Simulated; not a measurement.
Ionisation ladder of tellurium, from Te44+ to Te51+. Each ion is in the ground configuration listed by NIST, and IE = E(next ion) - E(this ion), with E = 0 for the bare nucleus. Method: scalar-relativistic Kohn-Sham, LDA (Slater exchange, VWN5 correlation), spin-polarised, spherical densities, finite nucleus; open shells are filled with parallel spins first (spin-orbit coupling, left out, can overturn this in heavy ions); Fermi nuclear charge, rms radius 4.7423 fm; computed with a radial shooting solver on a logarithmic mesh with Libxc functionals.

species  configuration  E (hartree)  IE, Delta-SCF (eV)  -e(HOMO) (eV)     HOMO  <r> HOMO (bohr)  IE, NIST (eV)    kind  error (eV)
Te44+     [He] 2s2 2p4  -4593.15341              7546.6         7442.7  2p down            0.101           7485  theory       +61.6
Te45+     [He] 2s2 2p3  -4315.81930              7837.6         7725.9    2p up           0.0996           7714  theory      +123.6
Te46+     [He] 2s2 2p2  -4027.79381              8063.7         7952.6    2p up           0.0988           8240  theory      -176.3
Te47+     [He] 2s2 2p1  -3731.45762              8286.1         8177.5    2p up           0.0981           8499  theory      -212.9
Te48+         [He] 2s2  -3426.94781              8828.4         8746.2       2s            0.113           8821  theory        +7.4
Te49+         [He] 2s1  -3102.51030              9044.7         8962.2    2s up            0.113         9040.8  theory        +3.9
Te50+             [He]  -2770.12330               37226          36895       1s           0.0277        37196.5  theory       +29.3
Te51+              1s1  -1402.09963               38153          37820    1s up           0.0274        38177.7  theory       -24.7

Reference values: NIST Atomic Spectra Database (exp. = measured, semi-emp. = semi-empirical, theory = theoretical value adopted there). The ionisation energy per charge of the ion left behind rises most, in proportion, at Te50+ ([He]), from 180.89 to 729.92 eV. Open shells are spherical and high-spin; term and fine-structure splittings are not resolved. Spin-orbit splitting is averaged out at the scalar-relativistic level.

Time and hardware: 8 timed runs behind this took 0.03 to 0.06 s of wall time each (median 0.04 s), on one thread (processor not recorded).
